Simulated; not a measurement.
Results of a calculation; reference values are marked as such.
The thallium ion Tl3+, configuration [Xe] 4f14 5d10. Code: a radial shooting solver on a logarithmic mesh with Libxc functionals. Model: scalar-relativistic Kohn-Sham, LDA (Slater exchange, Perdew-Wang correlation), spin-polarised, spherical densities, finite nucleus; Fermi nuclear charge, rms radius 5.4759 fm.

Unscreened Slater integrals over Kohn-Sham orbitals (hartree). They are taken over the spin-up orbitals.

integral      value
F0(5d,5d)   0.67310
F2(5d,5d)   0.35103
F4(5d,5d)   0.23363
F0(5d,5p)   0.75875
F2(5d,5p)   0.37956
G1(5d,5p)   0.46010
G3(5d,5p)   0.28557
F0(5d,4f)   0.86960
F2(5d,4f)   0.20639
F4(5d,4f)  0.096269
G1(5d,4f)  0.063370
G3(5d,4f)  0.061818
G5(5d,4f)  0.050091
F0(5d,5s)   0.79014
G2(5d,5s)   0.30430
F0(5p,5p)   0.89449
F2(5p,5p)   0.48173
F0(5p,4f)    1.1046
F2(5p,4f)   0.34119
G2(5p,4f)   0.12274
G4(5p,4f)   0.10600
F0(5p,5s)   0.95167
G1(5p,5s)   0.63359
F0(4f,4f)    1.9521
F2(4f,4f)   0.97750
F4(4f,4f)   0.62425
F6(4f,4f)   0.45238
F0(4f,5s)    1.2348
G3(4f,5s)   0.16151
F0(5s,5s)    1.0252

Time and hardware: the calculation behind this took 0.25 s (wall time) on one thread (processor not recorded).
